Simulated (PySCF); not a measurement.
Species: C₃H₄FO₃S (charge -1).
Atom-mapped SMILES: `[O:1]=[S:2](=[O:3])([O-:4])[CH2:5]/[CH:6]=[CH:7]/[F:8]` (hydrogens: H9, H10 on C5; H11 on C6; H12 on C7)

Structure optimised with GFN2-xTB, isolated species.

Q: What internal coordinates does the optimisation give?

A: 
| bond | length (Å) | order |
| --- | --- | --- |
| O1=S2, S2=O3, S2–O4 | 1.457 | double/single |
| S2–C5 | 1.875 | single |
| C5–C6 | 1.454 | single |
| C6=C7 | 1.323 | double |
| C7–F8 | 1.364 | single |
| C5–H9, C5–H10 | 1.083 | single |
| C6–H11 | 1.081 | single |
| C7–H12 | 1.078 | single |

Bonds in one row agree within 0.01 Å and their mean is given. Orders are formal, as drawn. A selection of angles:
| angle | degrees |
| --- | --- |
| O1–S2–O3 | 114.0 |
| O1–S2–O4 | 114.8 |
| O1–S2–C5 | 104.5 |
| O4–S2–C5 | 104.7 |
| S2–C5–C6 | 105.5 |
| S2–C5–H9 | 103.9 |
| S2–C5–H10 | 105.2 |
| C6–C5–H9 | 114.2 |
| H9–C5–H10 | 112.3 |
| C5–C6–C7 | 123.9 |
| C5–C6–H11 | 116.6 |
| C7–C6–H11 | 119.2 |
| C6–C7–F8 | 122.0 |
| C6–C7–H12 | 126.5 |
| F8–C7–H12 | 111.5 |

Torsions: O1–S2–C5–C6 -60° (synclinal); S2–C5–C6–C7 -100° (anticlinal); C5–C6–C7–F8 176° (antiperiplanar). The mirror-image conformer, all signs reversed, is as good.

The 2 C–C bonds span 1.323 Å (C6=C7, drawn double) to 1.454 Å (C5–C6, drawn single), a spread of 0.131 Å. C6 (alkene CH carbon) is planar (angles 123.9°, 119.2° and 116.6°, sum 359.7°, 0.04 Å off the plane of its three neighbours). S2 (sulfonyl sulfur) is distorted tetrahedral (angles from 102.9° to 114.8°). Of the pairs four or more bonds apart, O1···H11 is among the closest relative to their van der Waals radii: 2.80 Å, 103 % of the sum of Bondi's values. C7 (vinylic C–F carbon) is planar (angles 126.5°, 122.0° and 111.5°, sum 360.0°, 0.00 Å off the plane of its three neighbours).

Point group: C1 (no symmetry element, even within 0.4 Å). No frequency check.

These are computed values.

Run time: the TDDFT PBE0/def2-SVPD run behind this (12 atoms in its input) took 34 s on one thread of Arm Neoverse V1, with a peak memory of 0.82 GiB. The host was shared with other jobs, which can slow a run.
